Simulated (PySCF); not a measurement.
Predicted microwave data (PySCF, PBE0-D3(BJ)/def2-SVP geometry optimisation, gas phase) for one isomer of C7H16N2Si:

```
Rotational constants : A = 1310, B = 926.1, C = 653.2 MHz
Dipole components    : |μa| = 0.63 D, |μb| = 0.42 D, |μc| = 0.05 D
Inertial defect      : -157.71 u·Å²
κ                    : -0.17
```

Question: Which structure is it? (One computed conformer of each.)
A. `[CH3:1][C@H:2]1[CH2:3][CH2:4][N:5]([SiH3:6])[N:7]1[CH:8]1[CH2:9][CH2:10]1` with N5–N7–C8–C9 156°, C1–C2–C3–C4 93°, C2–C3–C4–N5 7°, C3–C4–N5–Si6 -138°, C4–N5–N7–C8 88°
B. `[CH2:1]=[CH:2][CH2:3][N:4](/[N:5]=[CH:6]\[CH3:7])[SiH:8]([CH3:9])[CH3:10]` with C1–C2–C3–N4 -135°, C2–C3–N4–N5 -65°, C3–N4–N5–C6 -158°, C3–N4–Si8–C9 -33°
C. `[CH2:1]1[CH2:2][CH2:3][N:4]([C@H:5]2[CH2:6][CH2:7][NH:8][SiH2:9]2)[CH2:10]1` with C3–N4–C5–C6 63°, C10–C1–C2–C3 -6°, C1–C2–C3–N4 -20°, C2–C3–N4–C5 169°, N4–C5–C6–C7 163°
D. `[CH2:1]=[CH:2][CH2:3][N:4]([SiH3:5])[N:6]1[CH2:7][CH2:8][CH2:9][CH2:10]1` with C1–C2–C3–N4 115°, C2–C3–N4–Si5 95°, C3–N4–N6–C7 -119°, N4–N6–C7–C8 -166°, N6–C7–C8–C9 4°, C7–C8–C9–C10 20°, C8–C9–C10–N6 -37°

Answer: D. It is C=CCN([SiH3])N1CCCC1, an asymmetric top, point group C1. The candidates at the same level (rigid rotor, commonest isotopes):

```tsv
SMILES	A (MHz)	B (MHz)	C (MHz)	μa (D)	μb (D)	μc (D)	Δ (u·Å²)	point group	rotor
C=CCN(/N=C\C)[SiH](C)C	1338	880.6	609.7	0.75	1.52	0.42	-122.85	C1	asymmetric top
C1CCN([C@H]2CCN[SiH2]2)C1	2629	679.6	565.8	0.30	0.73	0.50	-42.71	C1	asymmetric top
C=CCN([SiH3])N1CCCC1	1310	926.1	653.2	0.63	0.42	0.05	-157.71	C1	asymmetric top
C[C@H]1CCN([SiH3])N1C1CC1	1314	1060	787.9	0.14	1.68	0.82	-220.28	C1	asymmetric top
```

`C[C@H]1CCN([SiH3])N1C1CC1` has C 21 % too high; `C1CCN([C@H]2CCN[SiH2]2)C1` has A 101 % too high; `C=CCN(/N=C\C)[SiH](C)C` has C 7 % too low. No structure here is proved a minimum.

Time and hardware: 4 timed runs behind this (PBE0-D3(BJ)/def2-SVP geometry optimisation; inputs of 26 atoms) needed 1.9 to 11 min of wall time each, on one thread of various Arm Neoverse and Intel Xeon processors. The hosts were shared with other jobs.
